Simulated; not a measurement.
A geometry optimisation was started from the structure below. H9Si4 (intended: SMILES [SiH2][SiH2][SiH2][SiH3]), flat 2D drawing taken as the geometry.

```xyz
13

Si    -3.7211    -0.0004     0.0000
Si    -1.4175    -0.0004     0.0000
Si     0.8861    -0.0004     0.0000
Si     3.1897    -0.0004     0.0000
H     -4.4562     1.2728     0.0000
H     -4.4534    -1.2687     0.0000
H     -1.4175    -1.4799     0.0000
H     -1.4175     1.4801     0.0000
H      0.8861     1.4730     0.0000
H      0.8861    -1.4742     0.0000
H      4.6558    -0.0004     0.0000
H      3.1897    -1.4661     0.0000
H      3.1897     1.4648     0.0000
```
Charge 0, spin multiplicity 2.

What does the optimisation end at, by B3LYP (VWN5)/def2-TZVP, unrestricted?

After 7 energy evaluations the energy has fallen by 13.9 kcal/mol and the intended bonds are there. The end point (C2v): saddle of order 3, 1392i, 592i, 452i cm⁻¹. The lowest imaginary mode moves mainly H10, H9, H13, H12, H7. The symmetry of the start probably held the run here.
Pushed off the saddle, the structure relaxes by a further 185.3 kcal/mol and now the bonds are those of the previous point (now against before: Si–Si 2.34/2.35/2.36 against 2.22/2.55/2.57 Å; sorted bond angles differing by up to 70°, perhaps another electronic state). The end point (Cs): minimum.

Final geometry:
```xyz
13

Si    -3.2891     0.0098     0.2225
Si    -1.1944     0.0067    -0.8105
Si     0.5995    -0.0167     0.7241
Si     2.7021     0.0033    -0.3359
H     -3.5353     1.2150     1.0587
H     -3.5513    -1.2071     1.0364
H     -1.0982    -1.1887    -1.6886
H     -1.0856     1.2155    -1.6684
H      0.4850     1.1697     1.6130
H      0.4861    -1.2317     1.5735
H      3.7996    -0.0291     0.6634
H      2.8360    -1.1776    -1.2246
H      2.8456     1.2308    -1.1573
```

At the end point <S²> = 0.75. At the first point: <S²> is 1.79 against 0.75 for a pure state, so the energy is that of a mixture of spin states. So large a drop along so stiff a mode may mean that the electronic configuration changes on the way. Bonds are judged by distance (1.2 times the sum of covalent radii, 1.32 for bridging hydrogen, 1.5 where pieces are held stiffly; atoms across a flat four-ring of two O, N, S or halogen bridges, and doubly bridged s-block atoms, are not joined).
